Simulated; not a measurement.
Valence configurations of Rf II (all share [Rn]). Method: Dirac Kohn-Sham, PBEsol, spin-unpolarised, spherical densities, point nucleus; open shells are shared between the two j in proportion to 2j + 1; computed with a radial shooting solver on a logarithmic mesh with Libxc functionals. Energies are relative to 5f14 6d1 7s2; eigenvalues in eV.

valence	E (eV)	e(5f5/2)	e(5f7/2)	e(6d3/2)	e(6d5/2)	e(7p1/2)
5f14 6d1 7s2	0.000	-27.137	-24.151	-10.123	-9.007	-
5f13 6d2 7s2	18.008	-32.612	-29.507	-11.575	-10.257	-
5f13 6d2 7s1 7p1	24.558	-34.380	-31.274	-12.984	-11.603	-9.111
5f14 6d3	6.637	-24.610	-21.630	-8.586	-7.601	-
5f13 6d1 7s2 7p1	22.534	-36.051	-32.939	-14.011	-12.550	-9.554
5f14 7s2 7p1	3.433	-30.487	-27.494	-	-	-9.132
5f14 6d2 7s1	3.218	-25.792	-22.809	-9.304	-8.256	-
5f12.5 6d2 7s2 7p0.5	30.934	-37.083	-33.916	-13.514	-12.026	-9.052
5f13.5 6d1 7s2 7p0.5	10.347	-31.558	-28.509	-12.051	-10.763	-8.682
5f14 6d0.5 7s2 7p0.5	1.585	-28.795	-25.806	-11.285	-10.099	-8.463

NIST lists [Rn] 5f14 6d1 7s2 as the ground configuration; this level of theory agrees among the configurations tried. The energies are those of spherical spin-averaged densities, not of single terms.

Cost: 10 timed runs behind this needed 0.22 to 0.25 s of wall time each (median 0.23 s), on one thread (processor not recorded).
